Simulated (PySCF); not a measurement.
**Telling isomers of C₃H₂F₂O₂ apart by NMR**

Level of theory: shieldings: GIAO PBE0/pcSseg-1, GFN2-xTB structure, couplings computed with B3LYP/pcJ-1, in PySCF 2.14.0 with density-fitted response routines (one conformer, rapidly exchanging positions averaged, no solvent model, non-relativistic).

Chemical shifts δ = σref − σ; $^{1}$H (σref 31.72) and $^{13}$C (σref 186.93) vs TMS, all at this level. Multiplet labels drop J under 1 Hz and among equivalent protons, and merge close values. Unscaled 3J(H,H) run several per cent high. One-bond C–F couplings are unscaled and too large by tens of Hz. Acid and N–H amide carbonyl carbons lie up to 10 ppm further downfield in solution (hydrogen bonding). Shifts are as computed. Against solution values, carbons near 30 ppm lie about +3 ppm off and those near 130 ppm about +5 ppm. Of 1211 compounds with measured shifts, 218 miss one by over three times the rms of a fit or turn the order of signals round; such compounds aren't used in these exercises. OH and NH positions are gas-phase values without hydrogen bonding to other molecules.

(1) Tabulate the signals of `O=C(O)C=C(F)F`, `O=C(F)CC(=O)F` and their relative energies.

(2) What is the quickest way to tell O=C(O)C=C(F)F from O=C(F)CC(=O)F?

Answers

(1) 
```tsv
SMILES	carbon types	δC	δH	E rel. (kcal/mol)
O=C(O)C=C(F)F	2×C 1×CH	176.7, 166.7, 80.2	5.98 (br s, 1H), 5.03 (dd, 1H)	16.9
O=C(F)CC(=O)F	2×C 1×CH2	163.6, 41.1	3.69 (t, 2H)	0.0
```

Energies are electronic energies at PBE0/pcSseg-1 on these geometries, without zero-point or thermal terms, each for the one conformer computed, which needn't be the lowest.

(2) Count the carbon signals: 3 against 2. The first has an α carbon of a C=C–C=O unit (CH) at 80.2 ppm, the second an sp3 CH2 α to a carbonyl at 41.1 ppm. Their most deshielded carbons lie at 176.7 and 163.6 ppm. In the proton spectra the most deshielded non-exchanging signals are 5.03 (dd, J = 18.5, 1.6 Hz, 1H) and 3.69 (t, J = 1.0 Hz, 2H).

Wall-clock times with 9 atoms in the input: PBE0/pcSseg-1 NMR shielding (2 runs), 12 to 19 s each; B3LYP/pcJ-1 indirect spin-spin coupling (2 runs), 53 to 73 s each. They ran on one thread of Arm Neoverse N1 (where recorded). This isn't a like-for-like benchmark. Some hosts were shared with other jobs.
